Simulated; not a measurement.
One change: `C=C[SiH2]O` becomes `O[SiH2]/C=C\[SiH2]O`.

PBE0-D4/def2-TZVP geometries, multiplicity 1. Each molecule was computed in one conformer, which needn't be the lowest.

| property | `C=C[SiH2]O` |
| --- | --- |
| LUMO energy (ωB97M-V/def2-TZVPP) / eV | 1.61 |
| LUMO energy (PBE/def2-TZVPP) / eV | -1.48 |
| HOMO energy (PBE0/def2-TZVPP) / eV | -7.96 |
| HOMO–LUMO gap (B3LYP/def2-TZVPP) / eV | 7.04 |
| size of the dipole moment (B3LYP/def2-TZVPP) / D | 1.57 |
| size of the dipole moment (PBE/def2-TZVPP) / D | 1.51 |

Problem. Give the same properties after the change, and the shifts. (Estimate.)

Solution. Computed: 
```tsv
property	`O[SiH2]/C=C\[SiH2]O`	shift
LUMO energy (ωB97M-V/def2-TZVPP) / eV	0.69	-0.92
LUMO energy (PBE/def2-TZVPP) / eV	-2.21	-0.73
HOMO energy (PBE0/def2-TZVPP) / eV	-7.96	0.00
HOMO–LUMO gap (B3LYP/def2-TZVPP) / eV	6.28	-0.76
size of the dipole moment (B3LYP/def2-TZVPP) / D	2.90	1.33
size of the dipole moment (PBE/def2-TZVPP) / D	2.78	1.27
```

Dipoles are sizes alone; their direction can turn.

B3LYP here is the variant with VWN-RPA as its local correlation; programs differ in this.

Positive LUMOs are unbound, so they and the gaps depend on the basis.

Wall-clock times of runs on species here (10 atoms): B97M-V/def2-TZVPP single point, 19 s; PBE0-D4/def2-TZVP vibrational analysis, 4 min. They ran on 2 threads (processor not recorded). The program was a development build.
